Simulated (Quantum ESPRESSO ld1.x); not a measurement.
This ld1.x (Quantum ESPRESSO 7.5) run is given with its output. Can the result be used, and if not, why?

```
 &input
    zed=50.0,
    iswitch=1,
    rel=1,
    lsd=1,
    dft='PW',
    config='[Kr] 4d10 5s2 5p2 5p1',
    verbosity='high',
    prefix='ld1',
    max_out_wfc=37,
    file_charge='ld1.rho',
 /
```

```
     Program LD1 v.7.5 starts

     Message from routine scf:
     warning: convergence not achieved
     --------------------------- All-electron run ----------------------------

     scalar relativistic calculation

     atomic number is 50.00
     dft =PW   lsd =1 sic =0 latt =0  beta=0.20 tr2=1.0E-14
     Exchange-correlation= PW
                           (   1   4   0   0   0   0   0)
     mesh =2065 r(mesh) =  99.48203 a.u. xmin = -8.00 dx = 0.00800
     1 Ry =  13.60569312 eV, c = 137.03599908

     n l     nl                  e(Ry)          e(Ha)          e(eV)
     1 0     1S 1( 1.00)   -2129.643620477   -1064.821810239 -28975.2775616
     2 0     2S 1( 1.00)    -321.263175210    -160.631587605  -4371.0081736
     2 1     2P 1( 3.00)    -288.538213328    -144.269106664  -3925.7623848
     3 0     3S 1( 1.00)     -61.667636486     -30.833818243   -839.0309376
     3 1     3P 1( 3.00)     -50.972859382     -25.486429691   -693.5210824
     4 0     4S 1( 1.00)      -9.466951463      -4.733475731   -128.8044364
     4 1     4P 1( 3.00)      -6.226200632      -3.113100316    -84.7117751
     3 2     3D 1( 5.00)     -34.458293460     -17.229146730   -468.8289664
     4 2     4D 1( 5.00)      -1.549279407      -0.774639704    -21.0790202
     5 0     5S 1( 1.00)      -0.469219843      -0.234609922     -6.3840612
     5 1     5P 1( 2.00)       0.008704560       0.004352280      0.1184316
     5 1     5P 2( 1.00)       0.015759753       0.007879876      0.2144224
     1 0     1S 2( 1.00)   -2129.642574097   -1064.821287049 -28975.2633248
     2 0     2S 2( 1.00)    -321.262774013    -160.631387006  -4371.0027151
     2 1     2P 2( 3.00)    -288.537490924    -144.268745462  -3925.7525560
     3 0     3S 2( 1.00)     -61.666764384     -30.833382192   -839.0190721
     3 1     3P 2( 3.00)     -50.971906173     -25.485953086   -693.5081133
     4 0     4S 2( 1.00)      -9.465112956      -4.732556478   -128.7794223
     4 1     4P 2( 3.00)      -6.224020820      -3.112010410    -84.6821173
     3 2     3D 2( 5.00)     -34.457436272     -17.228718136   -468.8173037
     4 2     4D 2( 5.00)      -1.543983147      -0.771991573    -21.0069609
     5 0     5S 2( 1.00)      -0.439359443      -0.219679722     -5.9777898

     final scf error:  2.4E-01 reached in 201 iterations

     Etot =  -12317.669324 Ry,   -6158.834662 Ha, -167590.428809 eV
     Total magnetization:    1.00 Bohr mag.

     Ekin =   12908.952003 Ry,    6454.476001 Ha,  175635.239486 eV
     Encl =  -29850.209526 Ry,  -14925.104763 Ha, -406132.790462 eV
     Eh   =    4942.166336 Ry,    2471.083168 Ha,   67241.598531 eV
     Exc  =    -318.578137 Ry,    -159.289068 Ha,   -4334.476365 eV
```

Answer. No. The cycle did not converge: in the last iteration no bound solution was found for 5p down, 5p up (the eigenvalue is printed as zero or positive). The species is Sn- with 51 electrons. In a local or semilocal functional the extra electron of a negative ion sees its own charge, the potential lacks the -1/r tail, and the highest level tends to rise to zero. The printed total energy is meaningless.

The run behind this lasted 3.4 s of wall time on one thread (processor not recorded).
